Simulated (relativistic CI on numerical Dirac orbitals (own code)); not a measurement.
Line list: Electric-dipole lines, Hs LX

Computed by Dirac-Coulomb-Breit CI, separate exchange-only KLI orbitals for each configuration, model QED, unscaled Slater integrals (own radial code, finite nucleus).

Configurations in the expansion (outside the closed core [Ar] 3d10): 4s²4p⁶4d¹⁰4f³, 4s²4p⁶4d⁹4f⁴, 4s²4p⁵4d¹⁰4f⁴, 4s²4p⁶4d¹⁰4f²5s, 4s²4p⁶4d¹⁰4f²5p, 4s²4p⁴4d¹⁰4f⁵, 4s²4p⁶4d¹⁰4f5s², 4s4p⁶4d¹⁰4f⁴, 4s²4p⁶4d⁹4f³5s, 4s²4p⁶4d¹⁰4f5s5p, 4s²4p⁶4d¹⁰4f²5d, 4s²4p⁶4d⁹4f²5s², 4s²4p⁶4d⁹4f³5p, 4s²4p⁶4d¹⁰4f5s5d, 4s²4p⁶4d¹⁰4f5p², 4s²4p⁶4d¹⁰4f²5f, 4p⁶4d¹⁰4f⁵, 4s²4p⁶4d¹⁰4f²5g, 4s²4p⁶4d¹⁰4f5p5d, 4s²4p⁵4d¹⁰4f³5s, 4s²4p⁶4d¹⁰4f²6s, 4s²4p⁵4d¹⁰4f²5s², 4s²4p⁶4d¹⁰4f5d², 4s²4p⁶4d¹⁰4f²6p, 4s²4p⁶4d¹⁰4f²6d, 4s²4p⁶4d¹⁰4f²6g, 4s4p⁶4d¹⁰4f²5s², 4s²4p⁶4d¹⁰4f²7s, 4p⁶4d¹⁰4f⁴5s. Levels of other configurations are missing.

```
λ vac (Å)                       Lower                      Upper   A (s⁻¹)  log gf  S velocity/length
   26.261    4s²4p⁶4d¹⁰4f³ ²D°3/2 [2]   4s²4p⁶4d⁹4f⁴ ²D3/2 [283]  1.10e+12   -0.34               0.67
   26.425    4s²4p⁶4d¹⁰4f³ ²D°3/2 [2]   4s²4p⁶4d⁹4f⁴ ²F5/2 [269]  1.14e+12   -0.14               0.68
   26.610   4s²4p⁶4d¹⁰4f³ ⁴I°11/2 [4]  4s²4p⁶4d⁹4f⁴ ²H11/2 [367]  7.43e+11   -0.02               0.69
   26.635    4s²4p⁶4d¹⁰4f³ ⁴I°9/2 [1]  4s²4p⁶4d⁹4f⁴ ²I11/2 [199]  5.74e+11   -0.14               0.68
   26.648   4s²4p⁶4d¹⁰4f³ ⁴I°11/2 [4]  4s²4p⁶4d⁹4f⁴ ⁴K13/2 [364]  1.07e+12    0.20               0.68
   26.655    4s²4p⁶4d¹⁰4f³ ⁴I°9/2 [1]  4s²4p⁶4d⁹4f⁴ ⁴K11/2 [197]  3.91e+12    0.70               0.68
   26.719    4s²4p⁶4d¹⁰4f³ ²F°5/2 [3]   4s²4p⁶4d⁹4f⁴ ²G7/2 [275]  9.82e+11   -0.08               0.68
   26.745    4s²4p⁶4d¹⁰4f³ ²F°5/2 [3]   4s²4p⁶4d⁹4f⁴ ²G7/2 [273]  1.37e+12    0.07               0.68
   26.773    4s²4p⁶4d¹⁰4f³ ²F°5/2 [3]   4s²4p⁶4d⁹4f⁴ ²G7/2 [272]  5.39e+11   -0.33               0.68
   26.783    4s²4p⁶4d¹⁰4f³ ²G°9/2 [5]   4s²4p⁶4d⁹4f⁴ ²H9/2 [383]  9.31e+11    0.00               0.68
   26.797    4s²4p⁶4d¹⁰4f³ ²F°5/2 [3]   4s²4p⁶4d⁹4f⁴ ²F5/2 [269]  1.70e+12    0.04               0.67
   26.900    4s²4p⁶4d¹⁰4f³ ²G°9/2 [5]  4s²4p⁶4d⁹4f⁴ ²H11/2 [367]  9.80e+11    0.11               0.68
   26.947    4s²4p⁶4d¹⁰4f³ ²G°7/2 [8]   4s²4p⁶4d⁹4f⁴ ⁴G7/2 [391]  1.01e+12   -0.05               0.68
   27.038   4s²4p⁶4d¹⁰4f³ ²K°13/2 [6]  4s²4p⁶4d⁹4f⁴ ²L15/2 [380]  1.17e+12    0.31               0.68
   27.041    4s²4p⁶4d¹⁰4f³ ²G°7/2 [8]   4s²4p⁶4d⁹4f⁴ ²H9/2 [383]  1.11e+12    0.08               0.68
   27.154   4s²4p⁶4d¹⁰4f³ ²K°13/2 [6]  4s²4p⁶4d⁹4f⁴ ⁴K13/2 [364]  1.15e+12    0.25               0.68
   27.221    4s²4p⁶4d¹⁰4f³ ⁴I°9/2 [1]   4s²4p⁶4d⁹4f⁴ ⁴I9/2 [142]  2.04e+12    0.36               0.68
   27.293    4s²4p⁶4d¹⁰4f³ ²D°3/2 [2]   4s²4p⁶4d⁹4f⁴ ⁴G5/2 [193]  1.29e+12   -0.06               0.68
   27.305  4s²4p⁶4d¹⁰4f³ ²L°15/2 [10]  4s²4p⁶4d⁹4f⁴ ²L15/2 [380]  1.40e+12    0.40               0.68
   27.340  4s²4p⁶4d¹⁰4f³ ²L°15/2 [10]  4s²4p⁶4d⁹4f⁴ ⁴K17/2 [373]  3.66e+11   -0.13               0.68
   27.377   4s²4p⁶4d¹⁰4f³ ²K°13/2 [6]  4s²4p⁶4d⁹4f⁴ ²I13/2 [345]  3.72e+11   -0.23               0.67
   27.395    4s²4p⁶4d¹⁰4f³ ²G°9/2 [5]   4s²4p⁶4d⁹4f⁴ ²F7/2 [324]  1.25e+12    0.05               0.68
   27.438   4s²4p⁶4d¹⁰4f³ ⁴I°11/2 [4]   4s²4p⁶4d⁹4f⁴ ⁴G9/2 [298]  7.28e+11   -0.09               0.67
   27.456   4s²4p⁶4d¹⁰4f³ ²K°13/2 [6]  4s²4p⁶4d⁹4f⁴ ²I11/2 [335]  5.44e+11   -0.13               0.67
   27.460  4s²4p⁶4d¹⁰4f³ ²L°15/2 [10]  4s²4p⁶4d⁹4f⁴ ²M17/2 [363]  1.64e+12    0.52               0.68
   27.473    4s²4p⁶4d¹⁰4f³ ⁴I°9/2 [1]   4s²4p⁶4d⁹4f⁴ ⁴H7/2 [130]  1.25e+12    0.05               0.67
   27.525    4s²4p⁶4d¹⁰4f³ ²G°7/2 [8]   4s²4p⁶4d⁹4f⁴ ⁴F5/2 [332]  1.01e+12   -0.16               0.67
   27.664   4s²4p⁶4d¹⁰4f³ ²K°13/2 [6]  4s²4p⁶4d⁹4f⁴ ²K15/2 [320]  6.63e+11    0.09               0.67
   27.707   4s²4p⁶4d¹⁰4f³ ⁴I°11/2 [4]  4s²4p⁶4d⁹4f⁴ ²I13/2 [280]  9.12e+11    0.17               0.67
   27.758   4s²4p⁶4d¹⁰4f³ ⁴I°11/2 [4]  4s²4p⁶4d⁹4f⁴ ²H11/2 [277]  3.50e+11   -0.31               0.67
```

Terms are leading LS components. Brackets give the number of a level in order of energy, since labels repeat. The list gives strong lines, with weight on those to low levels, among the lowest 400 of 9933 levels, so that lines to higher ones, which can be the strongest, are missing. Levels whose partners in the same complex of configurations lie outside the list can be far off, and so can their lines. Rates are taken at the computed energies, electric ones in the length gauge. A velocity-to-length ratio far from 1 marks an uncertain rate.

At this charge energies of transitions that change n are usually good to better than 1 %, and those within a shell (Δn = 0) to a few per cent.

LS names give the leading component of a level, which can be under half, so a name can repeat, a term be missing and a line seem to break the LS rules.

The calculation behind this took 15 s (wall time) on one thread (processor not recorded).
